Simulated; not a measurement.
The numbers below are computed, except where a source is named.
All-electron atom: Bk10+ in [Hg] 5f2 6p5 (not the ground configuration). Code: a radial shooting solver on a logarithmic mesh with Libxc functionals. Model: scalar-relativistic Kohn-Sham, BLYP, spin-polarised, spherical densities, finite nucleus; open shells are filled with parallel spins first (spin-orbit coupling, left out, can overturn this in heavy ions); Fermi nuclear charge, rms radius 5.82 fm (estimated from 0.836 A^(1/3) + 0.57 fm).

Radial electron density D(r) = 4 pi r^2 rho(r):

```
   r/bohr * D(r) (the largest magnitude, 194, reaches the edge; | marks zero)
0.0006898 |    *
0.0007966 |     *
0.0009127 |      *
 0.001054 |        *
 0.001217 |          *
 0.001406 |           *
 0.001624 |              *
 0.001875 |                *
 0.002165 |                   *
 0.002501 |                      *
 0.002865 |                         *
 0.003309 |                            *
 0.003821 |                               *
 0.004413 |                                  *
 0.005097 |                                    *
 0.005886 |                                      *
 0.006798 |                                       *
 0.007851 |                                        *
 0.008995 |                                       *
  0.01039 |                                      *
    0.012 |                                    *
  0.01385 |                                   *
    0.016 |                                  *
  0.01848 |                                   *
  0.02134 |                                      *
  0.02465 |                                          *
  0.02824 |                                               *
  0.03261 |                                                    *
  0.03766 |                                                      *
  0.04349 |                                                     *
  0.05023 |                                                  *
  0.05801 |                                             *
    0.067 |                                           *
  0.07737 |                                            *
  0.08864 |                                                *
   0.1024 |                                                    *
   0.1182 |                                                    *
   0.1365 |                                              *
   0.1577 |                                      *
   0.1821 |                                 *
   0.2103 |                                  *
   0.2429 |                                     *
   0.2783 |                                      *
   0.3214 |                                  *
   0.3712 |                         *
   0.4286 |                 *
    0.495 |             *
   0.5717 |            *
   0.6603 |           *
   0.7625 |         *
   0.8736 |      *
    1.009 |    *
    1.165 |   *
    1.346 |  *
    1.554 | *
    1.795 |*
    2.073 *
    2.394 *
    2.743 *
    3.167 *
    3.658 *
```

D(r) has 4 maxima, at r = 0.00766, 0.0392, 0.110, 0.267 bohr, and minima at 0.0159, 0.0692, 0.193 bohr, inside which lie 1.83, 10.78, 30.15 electrons.

The calculation behind this took 0.34 s on one thread (processor not recorded).
